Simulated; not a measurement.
Consider the formal exchange of groups at the Si–Al bond: `CC[SiH2][AlH2]` + `C=C(S)I` → `CC[SiH2]I` + `C=[C]([AlH2])S`.

Program: an electronic-structure code. Geometries: PBE0-D4/def2-TZVP. ΔE: electronic, gas phase. CBS: MP2 limit from def2 TZ/QZ plus the TZ coupled-cluster correction, frozen cores. DFT in def2-TZVPP. Elements past krypton have def2 core potentials. For I outer-core shells are correlated without core-valence functions, which leaves a few kJ/mol of doubt a bond. One conformer a species, not always the lowest.

CCSD(T)/CBS gives -161.3 kJ/mol.

Problem. Another level gave -185.2 kJ/mol. Which?
A. ωB97M-V/def2-TZVPP
B. HF/def2-TZVPP
C. CCSD(T)/def2-TZVPP
D. B2PLYP/def2-TZVPP

Solution. B. HF/def2-TZVPP -185.2, B2PLYP -162.8, CCSD(T)/def2-TZVPP -156.2, ωB97M-V -169.1 kJ/mol.

Largest T1 diagnostic among the species: 0.012.

In def2-TZVPP, CCSD(T) changes the Hartree–Fock value by +29.0 kJ/mol (the triples alone add +3.7 kJ/mol) and MP2 changes it by +20.3 kJ/mol. From PBE to PBE0 (25 % exact exchange), in def2-TZVPP and without D4, ΔE moves by −10.8 kJ/mol.

CCSD(T)/CBS has its own doubt, a few kJ/mol and more with outer-core shells, so smaller differences from it don't rank the levels.

Wall-clock times of runs on species here (7 to 13 atoms): PBE0-D4/def2-TZVPP single point (4 runs), 3.1 to 3.8 s each; CCSD(T)/def2-TZVPP single point (4 runs), 57 s to 4.4 min each. They ran on 2 to 4 threads of Arm Neoverse V1 or Arm Neoverse V2. The hosts were shared with other jobs. The program was a development build.
